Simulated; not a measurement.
Computed with an electronic-structure code on PBE0-D4/def2-TZVP structures; ΔE is electronic, products minus reactants. CBS: MP2 limit from def2 TZ/QZ plus the TZ coupled-cluster correction, frozen cores. DFT in def2-TZVPP. B3LYP here is the variant with VWN-RPA as its local correlation; programs differ in this. For Br outer-core shells are correlated without core-valence functions, which leaves a few kJ/mol of doubt a bond. Scalar relativity is left out up to krypton. Each species was taken in one conformer, which may not be the lowest. Close contacts that the SMILES don't draw, and that count in the energies: Br···B 2.32 Å in `BCBr`.

Reaction (redistribution): `[AlH2][O][SiH2]Br` + `BCS` → `[AlH2][O][SiH2]S` + `BCBr`

```json
{"level": "PBE-D4", "ΔE (kJ/mol)": "8.7", "difference from CCSD(T)/CBS": "-11.2"}
{"level": "r2SCAN-D4", "ΔE (kJ/mol)": "15.5", "difference from CCSD(T)/CBS": "-4.4"}
{"level": "PBE0-D4", "ΔE (kJ/mol)": "16.6", "difference from CCSD(T)/CBS": "-3.3"}
{"level": "B3LYP-D4", "ΔE (kJ/mol)": "21.5", "difference from CCSD(T)/CBS": "1.6"}
{"level": "ωB97X-V", "ΔE (kJ/mol)": "25.7", "difference from CCSD(T)/CBS": "5.8"}
{"level": "ωB97M-V", "ΔE (kJ/mol)": "22.2", "difference from CCSD(T)/CBS": "2.3"}
{"level": "B2PLYP", "ΔE (kJ/mol)": "20.7", "difference from CCSD(T)/CBS": "0.8"}
{"level": "PBE", "ΔE (kJ/mol)": "9.9", "difference from CCSD(T)/CBS": "-10.0"}
{"level": "r2SCAN", "ΔE (kJ/mol)": "15.8", "difference from CCSD(T)/CBS": "-4.1"}
{"level": "PBE0", "ΔE (kJ/mol)": "17.6", "difference from CCSD(T)/CBS": "-2.3"}
{"level": "B3LYP", "ΔE (kJ/mol)": "23.5", "difference from CCSD(T)/CBS": "3.6"}
{"level": "HF/def2-TZVPP", "ΔE (kJ/mol)": "46.9", "difference from CCSD(T)/CBS": "27.0"}
{"level": "MP2/def2-TZVPP", "ΔE (kJ/mol)": "14.6", "difference from CCSD(T)/CBS": "-5.3"}
{"level": "SCS-MP2/def2-TZVPP", "ΔE (kJ/mol)": "19.3", "difference from CCSD(T)/CBS": "-0.6"}
{"level": "CCSD/def2-TZVPP", "ΔE (kJ/mol)": "21.1", "difference from CCSD(T)/CBS": "1.2"}
{"level": "CCSD(T)/def2-TZVPP", "ΔE (kJ/mol)": "14.9", "difference from CCSD(T)/CBS": "-5.0"}
{"level": "HF/def2-QZVPP", "ΔE (kJ/mol)": "47.9", "difference from CCSD(T)/CBS": "28.0"}
{"level": "MP2/def2-QZVPP", "ΔE (kJ/mol)": "17.9", "difference from CCSD(T)/CBS": "-2.0"}
{"level": "SCS-MP2/def2-QZVPP", "ΔE (kJ/mol)": "22.5", "difference from CCSD(T)/CBS": "2.6"}
{"level": "HF/CBS(def2)", "ΔE (kJ/mol)": "48.0", "difference from CCSD(T)/CBS": "28.1"}
{"level": "MP2/CBS(def2)", "ΔE (kJ/mol)": "19.7", "difference from CCSD(T)/CBS": "-0.2"}
{"level": "CCSD/CBS(def2)", "ΔE (kJ/mol)": "26.1", "difference from CCSD(T)/CBS": "6.2"}
{"level": "CCSD(T)/CBS", "ΔE (kJ/mol)": "19.9", "difference from CCSD(T)/CBS": "0"}
```

Largest T1 diagnostic among the species: 0.012.

In def2-TZVPP, CCSD(T) changes the Hartree–Fock value by −32.1 kJ/mol (the triples alone add −6.2 kJ/mol) and MP2 changes it by −32.3 kJ/mol. From PBE to PBE0 (25 % exact exchange), in def2-TZVPP and without D4, ΔE moves by +7.7 kJ/mol.

CCSD(T)/CBS has its own doubt, a few kJ/mol and more with outer-core shells, so smaller differences from it don't rank the levels.

Wall-clock times of runs on species here (7 to 9 atoms): PBE-D4/def2-TZVPP single point (4 runs), 0.95 to 3 s each on 2 to 4 threads; B3LYP-D4/def2-TZVPP single point (4 runs), 1.4 to 6 s each on 2 to 4 threads; wB97X-V/def2-TZVPP single point (4 runs), 2.7 to 11 s each on 2 to 4 threads; B97M-V/def2-TZVPP single point (3 runs), 3 to 11 s each on 2 threads; CCSD(T)/def2-TZVPP single point (4 runs), 14 to 77 s each on 2 to 4 threads; PBE0-D4/def2-TZVP vibrational analysis (3 runs), 34 s to 2.3 min each on 2 threads. They ran on various AMD EPYC, Arm Neoverse and Intel Xeon processors. The hosts were shared, and the program was a development build.
